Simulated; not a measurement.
A set of 12 reactions (substitution), with CCSD(T)/CBS values in kJ/mol:

```csv
reaction,ΔE
`BC[SiH2]CC` + `[SiH3]S` → `CCS[SiH3]` + `BC[SiH3]`,42.0
`NC/C(F)=N/[SiH3]` + CH₃NH₂ → `CNCN` + `F/C=N/[SiH3]`,40.2
`C[SiH](N)NC#N` + `O=CO` → `N#COC=O` + `C[SiH](N)N`,95.8
`CC(C)CB(Cl)Cl` + `[OH][In]([Cl])[Cl]` → `CC(C)[O][In]([Cl])[Cl]` + `CB(Cl)Cl`,24.6
`CC(=O)C(F)F` + `OCF` → `FCOC(F)F` + `CC=O`,8.9
`C[CH2][Al]([OH])[OH]` + `[SiH3][SeH]` → `CC[Se][SiH3]` + `[OH][AlH][OH]`,30.6
`FC1([SiH3])C[SiH2]1` + HCl → `[SiH3]C1(Cl)C[SiH2]1` + H–F,-51.5
`CCC=S` + CH₃OH → `COCC=S` + CH₄,30.2
`CC[SiH]` + `CCS` → `CCSCC` + `[SiH2]`,31.9
`BOC(O)O` + H₂Se → `OC(O)[SeH]` + `BO`,20.8
`CC1[CH2][AlH][SiH2]1` + `NC(O)(F)F` → `COC(N)(F)F` + `[CH2]1C[SiH2][AlH]1`,45.0
`CC(C)CB(Cl)Cl` + `[OH][Cd][OH]` → `CC(C)[O][Cd][OH]` + `CB(Cl)Cl`,33.0
```

Computed with an electronic-structure code on PBE0-D4/def2-TZVP structures; ΔE is electronic, products minus reactants. CCSD(T)/CBS is the MP2 limit (def2-TZVPP, def2-QZVPP) plus CCSD(T) − MP2 in def2-TZVPP, frozen cores. This one scheme is used for every species. Double bonds are as drawn, so ΔE can hold a change between cis and trans. DFT in def2-TZVPP. B3LYP here is the variant with VWN-RPA as its local correlation; programs differ in this. def2 core potentials past Kr. For Cd, In, Se outer-core shells are correlated without core-valence functions, which leaves a few kJ/mol of doubt a bond. Scalar relativity is left out up to krypton. One conformer a species, not always the lowest.

Problem. Give the mean, mean absolute and largest difference (level minus CCSD(T)/CBS, kJ/mol) for: PBE-D4, r2SCAN-D4, B3LYP-D4, ωB97X-V, ωB97M-V, B2PLYP, PBE, PBE0, B3LYP, HF/def2-TZVPP, SCS-MP2/def2-QZVPP, HF/CBS(def2), MP2/CBS(def2), CCSD/CBS(def2). (Estimate.)

Solution. Computed: 
```
             level  mean  mean absolute  largest
            PBE-D4  -0.9            4.5     14.2
         r2SCAN-D4  -0.2            5.8     17.0
          B3LYP-D4  -1.4            4.9     15.3
           ωB97X-V   0.3            4.8     16.8
           ωB97M-V   1.3            4.1     13.8
            B2PLYP  -1.0            4.5     13.2
               PBE  -0.7            6.1     20.1
              PBE0   1.2            4.3     14.6
             B3LYP  -0.8            7.5     25.1
     HF/def2-TZVPP  -0.3            9.9     23.8
SCS-MP2/def2-QZVPP  -1.1            1.9     -4.5
      HF/CBS(def2)  -0.3            9.8     24.0
     MP2/CBS(def2)   0.1            5.0    -16.3
    CCSD/CBS(def2)   1.0            1.3      3.3
```

The largest T1 diagnostic in the set is 0.017, for `[OH][Cd][OH]` (customary mark 0.02).

CCSD(T)/CBS is a level of theory with its own doubt, and the functionals carry their triple-zeta basis error, so these figures describe this set and don't rank the functionals.

Wall times of runs on species here (2 to 16 atoms): PBE-D4/def2-TZVPP single point (46 runs), 0.2 to 6 s each on 2 to 4 threads, plus one NVIDIA H100 GPU for 4 of the runs; wB97X-V/def2-TZVPP single point (46 runs), 0.4 to 16 s each on 2 to 4 threads, plus one NVIDIA H100 GPU for 4 of the runs; CCSD(T)/def2-QZVPP single point (10 runs), 0.75 s to 8 min each on 2 to 4 threads, plus one NVIDIA H100 GPU for one of the runs; PBE0-D4/def2-TZVP vibrational analysis (38 runs), 0.9 s to 6.6 min each on 2 to 4 threads, plus one NVIDIA H100 GPU for 2 of the runs. They ran on various AMD EPYC, Arm Neoverse and Intel Xeon processors (where recorded). Some hosts and some GPUs were shared with other jobs. The program was a development build.
